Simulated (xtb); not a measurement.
xtb input (GFN1-xTB):

```bash
xtb mol.xyz --gfn 1 --sp --chrg 0 --uhf 2
```
mol.xyz:
```
3

Ge    -0.00516926     0.00502527     0.57294344
Cl     1.21986904     1.42802193    -0.54084538
Cl    -1.21013866    -1.43748127    -0.53763638
```

End of the output:

```
         :::::::::::::::::::::::::::::::::::::::::::::::::::::
         ::                     SUMMARY                     ::
         :::::::::::::::::::::::::::::::::::::::::::::::::::::
         :: total energy             -10.140201734617 Eh    ::
         :: gradient norm              0.009155046486 Eh/a0 ::
         :: HOMO-LUMO gap              2.411912041744 eV    ::
         ::.................................................::
         :: SCC energy               -10.146743773648 Eh    ::
         :: -> electrostatic           0.003377018756 Eh    ::
         :: repulsion energy           0.007639659455 Eh    ::
         :: dispersion energy         -0.001097620424 Eh    ::
         :: halogen bond corr.         0.000000000000 Eh    ::
         :: add. restraining           0.000000000000 Eh    ::
         :: total charge              -0.000000000000 e     ::
         :::::::::::::::::::::::::::::::::::::::::::::::::::::

           -------------------------------------------------
          |                Property Printout                |
           -------------------------------------------------

    * Orbital Energies and Occupations

         #    Occupation            Energy/Eh            Energy/eV
      -------------------------------------------------------------
         1        2.0000           -0.9029258             -24.5699
         2        2.0000           -0.9027946             -24.5663
         3        2.0000           -0.5722390             -15.5714
         4        2.0000           -0.4998539             -13.6017
         5        2.0000           -0.4863407             -13.2340
         6        2.0000           -0.4826906             -13.1347
         7        2.0000           -0.4789569             -13.0331
         8        2.0000           -0.4706482             -12.8070
         9        1.0000           -0.3969302             -10.8010
        10        1.0000           -0.2889572              -7.8629 (HOMO)
        11                         -0.2003211              -5.4510 (LUMO)
        12                         -0.1396802              -3.8009
        13                         -0.1246064              -3.3907
        14                         -0.1131332              -3.0785
Note: The following floating-point exceptions are signalling: IEEE_UNDERFLOW_FLAG IEEE_DENORMAL
normal termination of xtb
        15                         -0.0734352              -1.9983
        16                         -0.0418284              -1.1382
        17                         -0.0395295              -1.0757
        18                         -0.0384774              -1.0470
        19                         -0.0369095              -1.0044
        20                         -0.0354514              -0.9647
        21                         -0.0279185              -0.7597
       ...                                ...                  ...
        27                          0.1654436               4.5020
      -------------------------------------------------------------
                  HL-Gap            0.0886361 Eh            2.4119 eV
             Fermi-level           -0.3392142 Eh           -9.2305 eV

  Mulliken/CM5 charges         n(s)   n(p)   n(d)
     1Ge    0.18882  0.16525   1.508  1.835  0.468
     2Cl   -0.09441 -0.08263   1.949  5.137  0.008
     3Cl   -0.09441 -0.08263   1.949  5.137  0.008

Wiberg/Mayer (AO) data.
largest (>0.10) Wiberg bond orders for each atom

 ---------------------------------------------------------------------------
     #   Z sym  total        # sym  WBO       # sym  WBO       # sym  WBO
 ---------------------------------------------------------------------------
     1  32 Ge   2.588 --     2 Cl   1.294     3 Cl   1.294
     2  17 Cl   1.402 --     1 Ge   1.294     3 Cl   0.108
     3  17 Cl   1.402 --     1 Ge   1.294     2 Cl   0.108
 ---------------------------------------------------------------------------

Topologies differ in total number of bonds
Writing topology from bond orders to xtbtopo.mol

 dipole moment from electron density (au)
     X       Y       Z
  -0.0057   0.0056   0.6355  total (Debye):    1.615

           -------------------------------------------------
          | TOTAL ENERGY              -10.140201734617 Eh   |
          | GRADIENT NORM               0.009155046486 Eh/α |
          | HOMO-LUMO GAP               2.411912041744 eV   |
           -------------------------------------------------

------------------------------------------------------------------------
------------------------------------------------------------------------
 total:
 SCF:
```
